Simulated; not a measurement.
Results of a calculation; reference values are marked as such.
The uranium ion U3+, configuration [Rn] 5f3 (the NIST ground configuration). Level of theory: Dirac Kohn-Sham, PBE, spin-unpolarised, spherical densities, finite nucleus; open shells fill j = l - 1/2 first; Fermi nuclear charge, rms radius 5.8571 fm (a radial shooting solver on a logarithmic mesh with Libxc functionals).

Spin-orbit splittings of the eigenvalues, e(l+1/2) - e(l-1/2), with zeta = 2 splitting/(2l+1) and mean radii in bohr:

| shell | occ. | splitting (eV) | zeta (eV) | <r> j=l-1/2 | <r> j=l+1/2 |
|---|---|---|---|---|---|
| 2p | 6 | 3827 | 2551 | 0.04577 | 0.05599 |
| 3p | 6 | 881.6 | 587.7 | 0.1382 | 0.1566 |
| 3d | 10 | 178.9 | 71.58 | 0.1351 | 0.1405 |
| 4p | 6 | 229.8 | 153.2 | 0.3183 | 0.3548 |
| 4d | 10 | 42.29 | 16.91 | 0.3516 | 0.3626 |
| 4f | 14 | 11.01 | 3.147 | 0.3521 | 0.3575 |
| 5p | 6 | 54.28 | 36.19 | 0.6951 | 0.7742 |
| 5d | 10 | 8.046 | 3.218 | 0.8685 | 0.8967 |
| 5f | 3 | 0.8698 | 0.2485 | 1.404 | 1.438 |
| 6p | 6 | 9.121 | 6.081 | 1.634 | 1.847 |

Time and hardware: the calculation behind this took 0.23 s on one thread (processor not recorded).
